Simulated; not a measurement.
Species: At+. Configuration: [Hg] 6p4 (the NIST ground configuration).

Calculated with a radial shooting solver on a logarithmic mesh with Libxc functionals: Dirac Kohn-Sham, PBE, spin-unpolarised, spherical densities, finite nucleus; open shells fill j = l - 1/2 first; Fermi nuclear charge, rms radius 5.5391 fm.

Energy parts (Ry):
total: -45838.4399
kinetic: 54041.0600
electron-nucleus: -116513.9248
Hartree: 17465.0815
exchange-correlation: -830.6566

Orbitals (lengths in bohr, moments of r in powers of bohr; <r^-3> diverges for s and p1/2; r(max) is where P^2 peaks):
orbital	occ.	eigenvalue (Ry)	<r^-3>	r(max)	<1/r>	<r^4>	small-component weight
1s1/2	2	-7032.321	-	0.009301	107.1	2.957e-07	1.06e-01
2s1/2	2	-1274.283	-	0.05456	26.67	0.00004170	2.46e-02
2p1/2	2	-1226.118	-	0.03964	26.64	0.00002434	2.48e-02
2p3/2	4	-1035.044	26570	0.04771	20.80	0.00004102	2.15e-02
3s1/2	2	-311.3279	-	0.1536	9.767	0.001496	8.34e-03
3p1/2	2	-289.3585	-	0.1428	9.680	0.001286	8.30e-03
3p3/2	4	-246.2858	6370	0.1590	8.149	0.001886	7.36e-03
3d3/2	4	-210.2792	1123	0.1231	8.051	0.001222	7.25e-03
3d5/2	6	-201.2205	901.5	0.1275	7.719	0.001368	7.00e-03
4s1/2	2	-73.78076	-	0.3440	4.162	0.03197	2.92e-03
4p1/2	2	-64.11167	-	0.3409	4.054	0.03331	2.82e-03
4p3/2	4	-53.35567	1601	0.3733	3.526	0.04774	2.46e-03
4d3/2	4	-37.62469	258.9	0.3632	3.334	0.05336	2.26e-03
4d5/2	6	-35.61861	202.8	0.3729	3.218	0.05924	2.17e-03
4f5/2	6	-15.12174	46.53	0.3254	2.906	0.07887	1.81e-03
4f7/2	8	-14.64444	43.93	0.3298	2.861	0.08332	1.78e-03
5s1/2	2	-14.25914	-	0.7374	1.769	0.6938	8.35e-04
5p1/2	2	-10.80164	-	0.7677	1.651	0.8975	7.46e-04
5p3/2	4	-8.61169	322.3	0.8421	1.458	1.333	6.29e-04
5d3/2	4	-3.68696	38.02	0.9500	1.197	3.128	4.41e-04
5d5/2	6	-3.39911	29.14	0.9779	1.153	3.594	4.16e-04
6s1/2	2	-2.00931	-	1.710	0.6731	26.11	1.54e-04
6p1/2	2	-1.22129	-	1.956	0.5633	54.34	1.08e-04
6p3/2	2	-0.97777	34.33	2.203	0.4910	89.58	8.35e-05
7s1/2	0	-0.39488	-	4.543	0.2480	1197	2.37e-05

The highest occupied level is 6p3/2 at -13.303 eV. For comparison, the ionisation energy in NIST's Atomic Spectra Database is 17.88 eV (semi-empirical). In exact Kohn-Sham theory the highest level is minus the ionisation energy, but local and semilocal functionals leave it too shallow, through self-interaction and a potential that decays too fast; potentials with the right tail come closer. The electron density at the nucleus is 3.504e+06 e/bohr^3.

Beside tabulated values, note that spin-unpolarised runs miss the spin-polarisation part of the exchange energy of open shells.

The run behind this needed 0.24 s of wall time on one thread (processor not recorded).
